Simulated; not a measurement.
Consider the formal exchange of groups at the Al–N bond: `[NH2][Al]1[CH2][CH2]1` + `CI` → `I[CH2][Al]1[CH2][CH2]1` + NH₃.

Calculated with an electronic-structure code (gas phase, PBE0-D4/def2-TZVP geometries, no zero-point term in ΔE). CCSD(T)/CBS is the MP2 limit (def2-TZVPP, def2-QZVPP) plus CCSD(T) − MP2 in def2-TZVPP, frozen cores. This one scheme is used for every species. Functionals use def2-TZVPP. B3LYP here is the variant with VWN-RPA as its local correlation; programs differ in this. Elements past krypton have def2 core potentials. For I outer-core shells are correlated without core-valence functions, which leaves a few kJ/mol of doubt a bond. One conformer a species, not always the lowest. Close contacts that the SMILES don't draw, and that count in the energies: Al···I 2.87 Å in `I[CH2][Al]1[CH2][CH2]1`.

```
             level  ΔE (kJ/mol)
         r2SCAN-D4         69.3
           ωB97X-V         77.4
           ωB97M-V         73.8
            r2SCAN         70.5
             B3LYP         83.4
SCS-MP2/def2-TZVPP         75.9
SCS-MP2/def2-QZVPP         74.8
     MP2/CBS(def2)         67.6
```

(1) What does CCSD(T)/CBS give? (An estimate is asked.)

Largest T1 diagnostic among the species: 0.011.

## Answers

(1) The calculation gave: +68.1 kJ/mol. The listed levels differ from it by 1.2, 9.3, 5.7, 2.4, 15.3, 7.8, 6.7, -0.5 kJ/mol.

In def2-TZVPP, CCSD(T) changes the Hartree–Fock value by −24.1 kJ/mol (the triples alone add −5.6 kJ/mol) and MP2 changes it by −24.7 kJ/mol. From PBE to PBE0 (25 % exact exchange), in def2-TZVPP and without D4, ΔE moves by +3.4 kJ/mol.

CCSD(T)/CBS has its own doubt, a few kJ/mol and more with outer-core shells, so smaller differences from it don't rank the levels.

Wall times of runs on species here (4 to 11 atoms): PBE0-D4/def2-TZVPP single point (4 runs), 0.46 to 3.4 s each; wB97X-V/def2-TZVPP single point (4 runs), 1.8 to 8.5 s each; PBE0-D4/def2-TZVP vibrational analysis (3 runs), 7.5 s to 1.8 min each; CCSD(T)/def2-QZVPP single point (2 runs), 10 to 63 s each. They ran on 2 to 4 threads of various AMD EPYC, Arm Neoverse and Intel Xeon processors. The hosts were shared, so the times are rough. The program was a development build.
